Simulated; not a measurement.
Neutral seaborgium, 106 electrons, occupied as [Rn] 5f14 6d4 7s2 (the NIST ground configuration). Method: scalar-relativistic Kohn-Sham, r2SCAN, spin-polarised, spherical densities, finite nucleus; open shells are filled with parallel spins first (spin-orbit coupling, left out, can overturn this in heavy ions); meta-GGA in the generalised Kohn-Sham scheme; Fermi nuclear charge, rms radius 5.97 fm (estimated from 0.836 A^(1/3) + 0.57 fm); hard spherical wall at 8 bohr; computed with a radial shooting solver on a logarithmic mesh with Libxc functionals.

Unscreened Slater integrals over Kohn-Sham orbitals (hartree). They are taken over the spin-up orbitals. Empty in this configuration: 7p.

integral,value
"F0(6d,6d)",0.39923
"F2(6d,6d)",0.20520
"F4(6d,6d)",0.13430
"F0(6d,7s)",0.34233
"G2(6d,7s)",0.13404
"F0(6d,5f)",0.51276
"F2(6d,5f)",0.13975
"F4(6d,5f)",0.067990
"G1(6d,5f)",0.056401
"G3(6d,5f)",0.046174
"G5(6d,5f)",0.035918
"F0(6d,6p)",0.47926
"F2(6d,6p)",0.21792
"G1(6d,6p)",0.23492
"G3(6d,6p)",0.14605
"F0(6d,7p)",0.26666
"F2(6d,7p)",0.10149
"G1(6d,7p)",0.067745
"G3(6d,7p)",0.049047
"F0(7s,7s)",0.31131
"F0(7s,5f)",0.39884
"G3(7s,5f)",0.017765
"F0(7s,6p)",0.38129
"G1(7s,6p)",0.042358
"F0(7s,7p)",0.25459
"G1(7s,7p)",0.13410
"F0(5f,5f)",1.0481
"F2(5f,5f)",0.52644
"F4(5f,5f)",0.34730
"F6(5f,5f)",0.25655
"F0(5f,6p)",0.75974
"F2(5f,6p)",0.31153
"G2(5f,6p)",0.17130
"G4(5f,6p)",0.13117
"F0(5f,7p)",0.29084
"F2(5f,7p)",0.037706
"G2(5f,7p)",0.0092546
"G4(5f,7p)",0.0082086
"F0(6p,6p)",0.65060
"F2(6p,6p)",0.35502
"F0(6p,7p)",0.28256
"F2(6p,7p)",0.062184
"G0(6p,7p)",0.010543
"G2(6p,7p)",0.014412
"F0(7p,7p)",0.22601
"F2(7p,7p)",0.12631

Derived for the open shells (J is the average intra-shell exchange parameter used in DFT+U). 6d: Racah B = F2/49 - 5 F4/441 = 0.002665 hartree, C = 35 F4/441 = 0.01066 hartree, C/B = 4.00, F4/F2 = 0.654, J = (F2 + F4)/14 = 0.02425 hartree.

Cost: the run behind this took 0.54 s of wall time on one thread (processor not recorded).
